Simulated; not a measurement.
Results of a calculation; reference values are marked as such.
All-electron atom: Er3+ in [Xe] 4f11.

Level of theory: Dirac Kohn-Sham, PBEsol, spin-unpolarised, spherical densities, finite nucleus; open shells fill j = l - 1/2 first; Fermi nuclear charge, rms radius 5.2516 fm (a radial shooting solver on a logarithmic mesh with Libxc functionals).

Energy parts (Ry):
| part | energy |
|---|---|
| total | -26185.1972 |
| kinetic | 28893.9021 |
| electron-nucleus | -64639.5055 |
| Hartree | 10108.4189 |
| exchange-correlation | -548.0126 |

Orbitals (lengths in bohr, moments of r in powers of bohr; r(max) is where P^2 peaks):
orbital  occ.  eigenvalue (Ry)   <1/r>   r(max)
1s1/2       2        -4211.752   77.52  0.01286
2s1/2       2        -709.2290   18.64  0.07344
2p1/2       2        -675.7891   18.62  0.05513
2p3/2       4        -608.4462   16.15  0.06135
3s1/2       2        -160.8119   6.822   0.2075
3p1/2       2        -146.1107   6.740   0.1951
3p3/2       4        -131.9706   6.108   0.2080
3d3/2       4        -106.7693   5.994   0.1642
3d5/2       6        -103.6782   5.839   0.1679
4s1/2       2        -33.66674   2.858   0.4743
4p1/2       2        -27.78806   2.750   0.4764
4p3/2       4        -24.59292   2.531   0.5040
4d3/2       4        -14.90263   2.311   0.5065
4d5/2       6        -14.32044   2.257   0.5155
5s1/2       2         -6.01726   1.087    1.104
5p1/2       2         -4.37774  0.9652    1.198
5p3/2       4         -3.94421  0.8915    1.279
4f5/2       6         -2.64549   1.720   0.5030
4f7/2       5         -2.56048   1.695   0.5082

The highest occupied level is 4f7/2 at -34.837 eV. The electron density at the nucleus is 8.716e+05 e/bohr^3. For comparison, the ionisation energy in NIST's Atomic Spectra Database is 42.42 eV (semi-empirical). In exact Kohn-Sham theory the highest level is minus the ionisation energy, but local and semilocal functionals leave it too shallow, through self-interaction and a potential that decays too fast; potentials with the right tail come closer. The density falls to 0.001 e/bohr^3 at r = 3.13 bohr.

Beside tabulated values, note that spin-unpolarised runs miss the spin-polarisation part of the exchange energy of open shells.

Cost: the calculation behind this took 0.14 s of wall time on one thread (processor not recorded).
